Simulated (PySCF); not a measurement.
## Finite-field polarisability of Ta(2+) (tantalum, charge +2)

[Xe] 4f14 5d3, high-spin 4F determinant. Computed with PySCF 2.14 in aug-cc-pVTZ-PP with ECP60MDF (6s6p5d3f2g, 88 functions), with a scalar-relativistic core potential. Frozen: 5s2 5p6. Energy changes in a uniform field (μhartree):

```csv
axis,F (au),HF,MP2,CCSD,CCSD(T)
x,0.0039,-101.346,-102.389,-103.497,-103.566
x,0.0078,-405.492,-409.667,-414.099,-414.377
y,0.0039,-101.346,-102.389,-103.497,-103.566
y,0.0078,-405.492,-409.667,-414.099,-414.377
z,0.0039,-101.346,-102.389,-103.497,-103.566
z,0.0078,-405.492,-409.667,-414.099,-414.377
```

Derive α along x at CCSD(T) from the two fields.

With ΔE = −αF²/2 − γF⁴/24, α = −(16 ΔE(F) − ΔE(2F))/(6F²) = 13.62 bohr³.

And the mean polarisability at each level?

HF 13.33, MP2 13.46, CCSD 13.61, CCSD(T) 13.62 bohr³.

Spin-orbit coupling, absent here, splits the open shell strongly.
